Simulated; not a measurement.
**cubic cage (HSiO1.5)7(SiO1.5), radical (charge 0, multiplicity 2)**

The numbers are results of an electronic-structure code with PBE0-D3(BJ)/def2-SVP // PBE-D3(BJ)/def2-SVP, not measurements.

The highest occupied spin orbital is -6.85 eV, the dipole moment is 0.02 D and the total energy is -87639.67 eV. The cost comes out as about 3 core-minutes (a rough figure).

Bonds (Å): Si1–O9 1.669, Si1–O10 1.669, Si1–O11 1.669, Si2–O9 1.664, Si2–O12 1.661, Si2–O13 1.661, Si2–H21 1.480, Si3–O12 1.661, Si3–O14 1.661, Si3–O15 1.660, Si3–H22 1.480, Si4–O10 1.664, Si4–O14 1.661, Si4–O16 1.661, Si4–H23 1.480, Si5–O11 1.664, Si5–O17 1.661, Si5–O18 1.661, Si5–H24 1.480, Si6–O13 1.661, Si6–O17 1.661, Si6–O19 1.660, Si6–H25 1.480, Si7–O15 1.661, Si7–O19 1.661, Si7–O20 1.661, Si7–H26 1.480, Si8–O16 1.661, Si8–O18 1.661, Si8–O20 1.660, Si8–H27 1.480. Angles (°): O9–Si1–O10 109.3, O9–Si1–O11 109.3, O10–Si1–O11 109.3, O9–Si2–O12 109.7, O9–Si2–O13 109.7, O9–Si2–H21 109.3, O12–Si2–O13 109.8, O12–Si2–H21 109.2, O13–Si2–H21 109.2, O12–Si3–O14 109.8, O12–Si3–O15 109.8, O12–Si3–H22 109.1, O14–Si3–O15 109.8, O14–Si3–H22 109.1, O15–Si3–H22 109.1, O10–Si4–O14 109.7, O10–Si4–O16 109.7, O10–Si4–H23 109.3, O14–Si4–O16 109.8, O14–Si4–H23 109.2, O16–Si4–H23 109.2, O11–Si5–O17 109.7, O11–Si5–O18 109.7, O11–Si5–H24 109.3, O17–Si5–O18 109.8, O17–Si5–H24 109.2, O18–Si5–H24 109.2, O13–Si6–O17 109.8, O13–Si6–O19 109.8, O13–Si6–H25 109.1, O17–Si6–O19 109.8, O17–Si6–H25 109.1, O19–Si6–H25 109.1, O15–Si7–O19 109.8, O15–Si7–O20 109.8, O15–Si7–H26 109.1, O19–Si7–O20 109.8, O19–Si7–H26 109.1, O20–Si7–H26 109.1, O16–Si8–O18 109.8, O16–Si8–O20 109.8, O16–Si8–H27 109.1, O18–Si8–O20 109.8, O18–Si8–H27 109.1, O20–Si8–H27 109.1, Si1–O9–Si2 148.2, Si1–O10–Si4 148.2, Si1–O11–Si5 148.2, Si2–O12–Si3 147.8, Si2–O13–Si6 147.9, Si3–O14–Si4 147.8, Si3–O15–Si7 147.8, Si4–O16–Si8 147.9, Si5–O17–Si6 147.9, Si5–O18–Si8 147.9, Si6–O19–Si7 147.7, Si7–O20–Si8 147.7.
Charge 0, spin multiplicity 2.
